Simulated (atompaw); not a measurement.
## Building the PAW (atompaw) potential for I (PBE, scalar-relativistic).

The input file (atompaw 4.2.0.5):

```
I 53
GGA-PBE scalarrelativistic loggrid 1500 logderivrange -3 5 201
5 5 4 0 0 0
5 1 5
0 0 0
c
c
c
c
v
c
c
c
v
c
c
1
2.20 2.15 2.20 1.90
y
-0.15
n
y
1.05
n
custom polynom2 7 10 vanderbiltortho sinc
2 0.5 troulliermartins
2.20
1.40
2.20
2.20
PWSCFOUT
UPFDX 0.0125d0 UPFXMIN -7.d0 UPFZMESH 53.d0
END
```

Command:

```bash
atompaw < I.input > I.log
```

Resulting log (summary file):

```
[... start of the log left out ...]
   5  1      5.0000000E+00 -5.2080791E-01

 Total energy
   Total                    :   -14232.79386196792075
   Valence                  :     -378.79577086691080

 PAW parameters:
       lmax =            1
         rc =    2.2080961712519147
        irc =         1089
   rc_shape =    2.1509844292735210
    rc_vloc =    2.2080961712519147
    rc_core =    1.9033862894936897
   Vloc: Norm-conserving Troullier-Martins with l= 2;e=   5.0000E-01
   Projector type: improved polynomial pseudization + Vanderbilt ortho.
   Sinc^2 compensation charge shape zeroed at   2.1510E+00

 Number of basis functions     4
 No.   n  nodes  l      Energy         Cp coeff         Occ
  1    5    4    0   -0.1279426E+01  0.1103585E+01  0.2000000E+01
  2  999    5    0   -0.1500000E+00 -0.1053612E+00  0.0000000E+00
  3    5    3    1   -0.5208079E+00 -0.1273377E+02  0.5000000E+01
  4  999    4    1    0.1050000E+01  0.4745567E+00  0.0000000E+00

 Eigenvalues of overlap operator (in the basis of projectors):
    1       -2.48874172E-01
    2        7.80642779E-02
    3        5.95498582E-01
    4        7.28518018E+01

The overlap operator has at least one negative eigenvalue!
It might be not positive definite...
Program is stopping.
This probably means that your projectors are too similar
or that your PAW basis is incomplete.
Advice: try to change your input parameters (f.i. : reference energies).
```

The run stopped because the overlap operator built from these waves and projectors is not positive definite.

The run took about 3.5 s on one core of a shared server CPU.
